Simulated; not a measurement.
Reactions of `CB(C)[SiH2]F`.

Computed with an electronic-structure code on PBE0-D4/def2-TZVP structures; ΔE is electronic, products minus reactants. CCSD(T)/CBS is the MP2 limit (def2-TZVPP, def2-QZVPP) plus CCSD(T) − MP2 in def2-TZVPP, frozen cores. This one scheme is used for every species. Each species was taken in one conformer, which may not be the lowest.

```tsv
reaction	HF/CBS(def2) (kJ/mol)	CCSD(T)/CBS(def2) (kJ/mol)
`CB(C)[SiH2]F` → `BC(F)C[SiH3]`	260	260
`CB(C)[SiH2]F` + H₂ → `CBC` + `F[SiH3]`	-73	-39
`CB(C)[SiH2]F` + CH₃SH → `CSB(C)C` + `F[SiH3]`	-113	-120
`CB(C)[SiH2]F` + H–F → `CB(F)[SiH2]F` + CH₄	-162	-136
`CB(C)[SiH2]F` + `CBO` → `CBO[SiH2]F` + `CBC`	-156	-126
`CB(C)[SiH2]F` + H₂S → `CB(C)S` + `F[SiH3]`	-116	-114
`CB(C)[SiH2]F` → `BC[SiH2]CF`	217	220
`CB(C)[SiH2]F` + H₂O → `CB(C)O` + `F[SiH3]`	-183	-161
`CB(C)[SiH2]F` + NH₃ → `CB(C)N` + `F[SiH3]`	-166	-153
```

Largest T1 diagnostic: 0.013, for `CB(F)[SiH2]F`.

Wall times of runs on species here: CCSD(T)/def2-TZVPP single point (19 runs), 0.1 s to 6.1 min each. They ran on 2 to 4 threads of various AMD EPYC, Arm Neoverse and Intel Xeon processors (where recorded). Some shared hosts; development build.
